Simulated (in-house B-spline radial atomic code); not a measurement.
## Binding energies in the terbium ion Tb⁺

NIST's tabulated ground configuration is [Xe] 4f9 6s1; each binding energy is the energy of the ion with one electron taken from that subshell, relaxed, less that of the parent. Computed with a radial B-spline atomic code at the basis-set limit: Dirac-Hartree-Fock, average of configuration, Fermi nucleus of rms radius 5.06 fm. Energies include first-order Breit, QED and recoil terms.

```json
{"subshell": "2p1/2", "X-ray name": "L2", "binding energy (eV)": "8261.6", "-ε (eV)": "8338.7", "relaxation (eV)": "51.2"}
{"subshell": "3p1/2", "X-ray name": "M2", "binding energy (eV)": "1776.8", "-ε (eV)": "1808.4", "relaxation (eV)": "27.0"}
{"subshell": "3p3/2", "X-ray name": "M3", "binding energy (eV)": "1622", "-ε (eV)": "1650.8", "relaxation (eV)": "25.9"}
{"subshell": "3d3/2", "X-ray name": "M4", "binding energy (eV)": "1283", "-ε (eV)": "1312.7", "relaxation (eV)": "28.1"}
{"subshell": "3d5/2", "X-ray name": "M5", "binding energy (eV)": "1250.1", "-ε (eV)": "1278.7", "relaxation (eV)": "27.7"}
{"subshell": "4p1/2", "X-ray name": "N2", "binding energy (eV)": "335.2", "-ε (eV)": "347.0", "relaxation (eV)": "10.9"}
{"subshell": "4p3/2", "X-ray name": "N3", "binding energy (eV)": "301", "-ε (eV)": "311.6", "relaxation (eV)": "10.1"}
{"subshell": "4d3/2", "X-ray name": "N4", "binding energy (eV)": "169.8", "-ε (eV)": "179.4", "relaxation (eV)": "9.4"}
{"subshell": "4d5/2", "X-ray name": "N5", "binding energy (eV)": "163.7", "-ε (eV)": "172.9", "relaxation (eV)": "9.1"}
{"subshell": "5p1/2", "X-ray name": "O2", "binding energy (eV)": "38.69", "-ε (eV)": "40.42", "relaxation (eV)": "1.64"}
{"subshell": "5p3/2", "X-ray name": "O3", "binding energy (eV)": "34.31", "-ε (eV)": "35.77", "relaxation (eV)": "1.42"}
{"subshell": "4f", "X-ray name": "N6,7", "binding energy (eV)": "12.62", "-ε (eV)": "18.76", "relaxation (eV)": "6.27"}
{"subshell": "6s", "X-ray name": "P1", "binding energy (eV)": "10.64", "-ε (eV)": "10.68", "relaxation (eV)": "0.03"}
```

Relaxation = -ε minus the binding energy without Breit, QED and recoil terms.

Emission lines follow as differences of binding energies, with λ = 12398.42 eV·Å / E:

| line | holes | energy (eV) | wavelength (Å) |
| --- | --- | --- | --- |
| L2-M4 | 2p1/2 → 3d3/2 | 6978.6 | 1.7766 |
| L2-N4 | 2p1/2 → 4d3/2 | 8091.8 | 1.5322 |

(1) What does it cost to remove both a 4p3/2 and a 4f electron?

(2) What does it cost to remove both a 3d5/2 and a 5p1/2 electron?

(3) What does it cost to remove both a 3d5/2 and a 4d3/2 electron?

Answers

(1) 333.43 eV, which is 19.81 eV more than the two single binding energies together.

(2) 1303.2 eV, which is 14.44 eV more than the two single binding energies together.

(3) 1444.9 eV, which is 25.03 eV more than the two single binding energies together.

Cost: 32 timed runs behind this took 1.6 to 2.5 s of wall time each (median 1.9 s), on one thread (processor not recorded).
